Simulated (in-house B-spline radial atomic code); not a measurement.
Ionisation energies along the 50-electron series, configuration 1s2 2s2 2p6 3s2 3p6 3d10 4s2 4p6 4d10 4f5/2(4), as differences of self-consistent energies. Dirac energy differences include first-order Breit, QED and recoil terms. NIST's values go from ground level to ground level; the uncertainty of those that are theory runs from under 0.1 % in few-electron ions to several per cent in heavy many-electron ones. Computed with a radial B-spline atomic code at the basis-set limit: Dirac-Hartree-Fock, jj configuration that fills j = l - 1/2 first, finite nuclei.

A number in brackets counts the electrons of a j subshell.

| ion | configuration after | ionisation energy (eV) | IE/(q+1)² (eV) | -ε less Coulomb ΔSCF (eV) | Breit and QED recoil part (eV) | tabulated value (eV) | tabulated kind | computed minus tabulated (eV) |
| --- | --- | --- | --- | --- | --- | --- | --- | --- |
| Os26+ | [Kr] 4d10 4f5/2(3) | 843.4 | 1.1569 | 2.4655 | -0.049341 | 870 | tabulated theory | -26.6 |
| Ir27+ | [Kr] 4d10 4f5/2(3) | 901.9 | 1.1504 | 2.4848 | -0.068683 | 920 | tabulated theory | -18.1 |
| Pt28+ | [Kr] 4d10 4f5/2(3) | 962.2 | 1.1442 | 2.5031 | -0.089796 | 980 | tabulated theory | -17.8 |
| Au29+ | [Kr] 4d10 4f5/2(3) | 1024.3 | 1.1381 | 2.5204 | -0.11271 | 1040 | tabulated theory | -15.7 |
| Hg30+ | [Kr] 4d10 4f5/2(3) | 1088.1 | 1.1323 | 2.5368 | -0.13749 | 1110 | tabulated theory | -21.9 |
| Tl31+ | [Kr] 4d10 4f5/2(3) | 1153.7 | 1.1267 | 2.5523 | -0.16416 | 1170 | tabulated theory | -16.3 |
| Pb32+ | [Kr] 4d10 4f5/2(3) | 1221.0 | 1.1212 | 2.5672 | -0.19279 | 1240 | tabulated theory | -19.0 |
| Bi33+ | [Kr] 4d10 4f5/2(3) | 1290.1 | 1.116 | 2.5813 | -0.22341 | 1310 | tabulated theory | -19.9 |
| Po34+ | [Kr] 4d10 4f5/2(3) | 1360.9 | 1.1109 | 2.5947 | -0.25608 | 1380 | tabulated theory | -19.1 |
| At35+ | [Kr] 4d10 4f5/2(3) | 1433.4 | 1.106 | 2.6075 | -0.29082 | 1450 | tabulated theory | -16.6 |
| Rn36+ | [Kr] 4d10 4f5/2(3) | 1507.7 | 1.1013 | 2.6198 | -0.32772 | 1520 | tabulated theory | -12.3 |
| Fr37+ | [Kr] 4d10 4f5/2(3) | 1583.7 | 1.0968 | 2.6315 | -0.36679 | 1600 | tabulated theory | -16.3 |
| Ra38+ | [Kr] 4d10 4f5/2(3) | 1661.5 | 1.0924 | 2.6427 | -0.40809 | 1680 | tabulated theory | -18.5 |
| Ac39+ | [Kr] 4d10 4f5/2(3) | 1741.0 | 1.0881 | 2.6534 | -0.45164 | 1750 | tabulated theory | -9.0 |
| Th40+ | [Kr] 4d10 4f5/2(3) | 1822.2 | 1.084 | 2.6637 | -0.49757 | 1830 | tabulated theory | -7.8 |
| Pa41+ | [Kr] 4d10 4f5/2(3) | 1905.2 | 1.0801 | 2.6736 | -0.54582 | 1910 | tabulated theory | -4.8 |
| U42+ | [Kr] 4d10 4f5/2(3) | 1989.9 | 1.0762 | 2.6831 | -0.59657 | 1990 | tabulated theory | -0.1 |

Run times: 34 timed runs behind this needed 0.45 to 0.79 s of wall time each (median 0.59 s), on one thread (processor not recorded).
